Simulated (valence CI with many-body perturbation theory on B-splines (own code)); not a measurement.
Values are calculated unless marked as measured or tabulated.
# Bk²⁶⁺: what the settings do

Method: valence CI with perturbative core correlation (CI+MBPT): three valence electrons over a frozen Dirac-Fock core [Xe] 4f14, radial functions for each j: 6 s, 6 p, 5 d, 5 f, 1 g, with the one-electron correlation potential Σ1 (screened to all orders), the two-electron term Σ2, the three-electron term Σ3, Breit, model QED; selected single and double excitations, second order for the rest, scaled by the run's own slope (own B-spline code, finite nucleus).

The last digits are not significant, and no measured levels were compared; by estimate large intervals hold to a few tenths of a per cent, small ones and those within an open d or f shell to about a per cent. Only levels of the ground parity were solved; by the run's estimate the other parity begins above the list, which can be wrong where configurations are misplaced.

The reference run has the lowest level (5d3/2^3) J=3/2 and an ionisation energy of 734.344 eV. Its largest variational space holds 2357 state functions.

Levels are named by their leading jj configuration (3d3/2^4 stands for four electrons in 3d with j = 3/2), which in mixed levels can hold well under half, so a name can repeat and another be missing. Letters in brackets count levels of one name in rising energy.

Changed runs:
A. orbitals per symmetry with explicit Σ2 and valence Breit (the others get mean screening factors) 5 → 7
B. selection threshold (hartree) 2e-08 → 2e-07
C. box radius (bohr) 6.9796 → 7.16
D. start configuration 5d3 → 5d4 (bad on purpose)

Excitation energies of the reference run in cm⁻¹, and shifts in cm⁻¹:

| Level | Reference | A | B | C |
| --- | --- | --- | --- | --- |
| (5d3/2^2 5d5/2) J=5/2 [a] | 107986 | +2.8 | 0 | 0 |
| (5d3/2^2 5d5/2) J=3/2 | 119315 | +0.8 | 0 | 0 |
| (5d3/2^2 5d5/2) J=7/2 | 128676 | +0.4 | -0.1 | 0 |
| (5d3/2^2 5d5/2) J=9/2 | 129756 | -0.4 | +0.5 | 0 |
| (5d3/2^2 5d5/2) J=1/2 | 129852 | -0.5 | -0.1 | 0 |
| (5d3/2^2 5d5/2) J=5/2 [b] | 173343 | -3.8 | 0 | 0 |
| (5d3/2 5d5/2^2) J=7/2 [a] | 234521 | +2.1 | 0 | 0 |
| (5d3/2 5d5/2^2) J=9/2 | 244219 | +1.3 | +0.3 | 0 |
| (5d3/2 5d5/2^2) J=3/2 [a] | 252240 | -0.1 | 0 | 0 |
| (5d3/2 5d5/2^2) J=1/2 | 257872 | -1.8 | -0.1 | 0 |
| (5d3/2 5d5/2^2) J=5/2 [a] | 260414 | -0.2 | -0.1 | 0 |
| (5d3/2 5d5/2^2) J=11/2 | 263422 | -1.5 | +0.1 | 0 |
| Ionisation energy (eV) | 734.344 | +0.00057 | 0 | -8.1e-05 |

Run D: It gave no result: the electrons of core and valence do not add up to the charge. The program said: "core and valence hold 72 electrons, the ion has 71".

Run times: 4 of the runs behind this took 47 to 49 s of wall time each, on one thread of Arm Neoverse V2. The hosts were shared with other jobs, which can slow a run.
